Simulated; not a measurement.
## Molecular dynamics of ClFGeH₄

Input:

```yaml
crystal:
  periodic: [false, false, false]
  atoms:
    - { symbol: Ge, position_ang: [-0.683387, -0.016976, -0.088473] }
    - { symbol: F, position_ang: [0.991582, -0.985963, 0.665344] }
    - { symbol: H, position_ang: [-0.9844, 0.286664, -1.557457] }
    - { symbol: H, position_ang: [-1.092252, 1.018227, 0.952452] }
    - { symbol: H, position_ang: [-1.314446, -1.385027, 0.231981] }
    - { symbol: H, position_ang: [1.577284, -0.172904, 0.311172] }
    - { symbol: Cl, position_ang: [1.50562, 1.255978, -0.514919] }
basis:
  gaussian: { orbitals: def2-SVP }
hamiltonian:
  xc: r2scan
  dispersion: d4
md:
  timestep: 0.5
  n_steps: 200
  ensemble: nve
  temperature: 100.0
  initial_velocities: maxwell_boltzmann
  seed: 10912
```

Run as:

```bash
$ dft run input.yaml --threads 2 --pin off --max-ram 3072MiB --backend cpu --events-out ev --progress --plain --runs-dir out
```

It starts at the highest image of a converged band, a first-order saddle point between two minima.

Output, in part (step lines, the closing report, with atoms numbered from 0):

```
md step     0: t =     0.00 fs  T =   100.0 K  F+E_penalty+E_count = -71807.52095674 eV  E_kin = 0.064630 eV  conserved = -71807.45632674 eV  (26 SCF iters)
md step     1: t =     0.50 fs  T =    98.7 K  F+E_penalty+E_count = -71807.52009433 eV  E_kin = 0.063782 eV  conserved = -71807.45631257 eV  (30 SCF iters)
md step     2: t =     1.00 fs  T =    95.0 K  F+E_penalty+E_count = -71807.51768606 eV  E_kin = 0.061394 eV  conserved = -71807.45629206 eV  (31 SCF iters)
md step     3: t =     1.50 fs  T =    89.4 K  F+E_penalty+E_count = -71807.51402477 eV  E_kin = 0.057756 eV  conserved = -71807.45626860 eV  (30 SCF iters)
md step     4: t =     2.00 fs  T =    82.3 K  F+E_penalty+E_count = -71807.50945816 eV  E_kin = 0.053213 eV  conserved = -71807.45624492 eV  (30 SCF iters)
md step     5: t =     2.50 fs  T =    74.5 K  F+E_penalty+E_count = -71807.50434503 eV  E_kin = 0.048122 eV  conserved = -71807.45622304 eV  (31 SCF iters)
md step     6: t =     3.00 fs  T =    66.3 K  F+E_penalty+E_count = -71807.49902215 eV  E_kin = 0.042818 eV  conserved = -71807.45620431 eV  (31 SCF iters)
md step     7: t =     3.50 fs  T =    58.2 K  F+E_penalty+E_count = -71807.49378130 eV  E_kin = 0.037592 eV  conserved = -71807.45618949 eV  (31 SCF iters)
[... lines left out ...]
Total energy: -71808.23498981 eV, -2638.9039625056 hartree
Atom 0 at    -0.875146    -0.218188    -0.006021 Å, force     1.432789    -1.188576     0.699123 eV/Å
Atom 1 at     0.665004    -1.069632     0.616236 Å, force    -1.415254     1.155895    -0.945112 eV/Å
Atom 2 at    -0.945803    -0.320766    -1.538444 Å, force     0.153160    -0.054249     0.164706 eV/Å
Atom 3 at    -0.736610     1.199652     0.505676 Å, force    -0.066609     0.200121     0.078973 eV/Å
Atom 4 at    -1.954363    -1.050207     0.692918 Å, force    -0.071212     0.081503    -0.058746 eV/Å
Atom 5 at     1.984451     0.563332    -0.011903 Å, force    -0.049100     0.045903    -0.044902 eV/Å
Atom 6 at     2.068924     1.694720    -0.649286 Å, force     0.016226    -0.240598     0.105959 eV/Å
Dipole moment:    -0.484244     0.010658    -0.054549 e Å
```

The steps, from the saved trajectory:

```tsv
time (fs)	T (K)	potential energy less start (eV)	conserved less start (meV/atom)
0	100	0.000	0.00
3	66	0.022	0.02
6	29	0.046	0.02
9	23	0.050	0.02
12	39	0.040	0.02
15	55	0.029	0.02
18	72	0.018	0.01
21	69	0.020	0.01
24	49	0.033	0.02
27	60	0.026	0.02
30	68	0.021	0.01
33	46	0.035	0.02
36	64	0.024	0.02
39	121	-0.013	0.01
42	165	-0.042	0.01
45	190	-0.058	0.02
48	246	-0.094	0.03
51	357	-0.166	0.00
54	454	-0.229	0.03
57	634	-0.345	-0.01
60	755	-0.424	0.01
63	862	-0.493	0.00
66	901	-0.518	-0.01
69	898	-0.516	0.00
72	904	-0.519	0.02
75	981	-0.570	0.02
78	1116	-0.656	0.00
81	1255	-0.747	-0.02
84	1317	-0.786	0.00
87	1327	-0.793	-0.01
90	1278	-0.761	0.01
93	1242	-0.738	-0.02
96	1183	-0.700	0.03
99	1193	-0.706	0.00
```

All steps were run. The conserved energy stayed within 0.048 meV per atom of its start (net change -0.026 meV per atom), so the integration is sound. The kinetic energy rose, since the run started high on the potential surface and went downhill. It ends in pieces (ClH + FGeH3), so much of that is their flight and rotation, not heat. A run of 0.1 ps of so small a system gives no equilibrium averages. The orbitals stay closed-shell, which can raise the energy where a bond breaks towards radicals; this wasn't checked here.

Between its relaxed ends the band would form Ge1–Cl7, F2–H6 and break Ge1–F2, H6–Cl7. These pairs go: Ge1–Cl7 2.57 → 3.57 Å, F2–H6 1.06 → 2.19 Å, Ge1–F2 2.08 → 1.87 Å, H6–Cl7 1.65 → 1.30 Å. In the last frame they stand as before the step (other bonds may differ from the relaxed reactants and products). These pairs come and go: their bonding changes 8 times, last at 62 of 100 fs, so the outcome isn't settled. It ends as ClH + FGeH3. Pairs count as bonded within 1.25 times the sum of covalent radii (0.12 Å more for H–H).

Last frame:

```xyz
7
Properties=species:S:1:pos:R:3
Ge -0.875 -0.218 -0.006
F 0.665 -1.070 0.616
H -0.946 -0.321 -1.538
H -0.737 1.200 0.506
H -1.954 -1.050 0.693
H 1.984 0.563 -0.012
Cl 2.069 1.695 -0.649
```

Run time: 3.5 min on 2 threads of Intel(R) Xeon(R) 6975P-C (Granite Rapids), with other jobs on the host, peak memory 0.17 GiB.
